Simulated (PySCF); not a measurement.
C2H3O (SMILES [CH]1CO1), doublet, at a GFN2-xTB geometry.

Input for PySCF:
```python
from pyscf import gto, scf, cc

mol = gto.M(
    atom='''
C     0.01087352    0.76232142   -0.35451736
O     0.03604346    0.06301074    0.80368470
C     0.04678985   -0.68289431   -0.41305190
H    -0.76746590    1.46394712   -0.59035908
H    -0.84981573   -1.26718433   -0.59441867
H     0.98295372   -1.17741137   -0.63928419
''',
    basis='def2-svp',
    spin=1,
    verbose=4,
)

mf = scf.UHF(mol)
mf.kernel()

mycc = cc.CCSD(mf, frozen=3)
mycc.kernel()
et = mycc.ccsd_t()
print('E(CCSD(T)) = %.10f' % (mycc.e_tot + et))
```

Question: Estimate the SCF-reference HOMO energy that PySCF with CCSD(T)/def2-SVP returns for this input.

Answer: -10.44 eV

Question: Predict the nuclear repulsion energy from CCSD(T)/def2-SVP.

Answer: 69.4291 Eh

Question: Estimate the SCF-reference <S^2> that CCSD(T)/def2-SVP returns for this input.

Answer: 0.759

Question: Predict the SCF-reference Mulliken (on the basis functions themselves) charges in atom order from CCSD(T)/def2-SVP.

Answer: C1 0.12, O2 -0.44, C3 0.13, H4 0.07, H5 0.06, H6 0.07

These values belong to the state on which the SCF converged, which isn't shown to be the lowest.
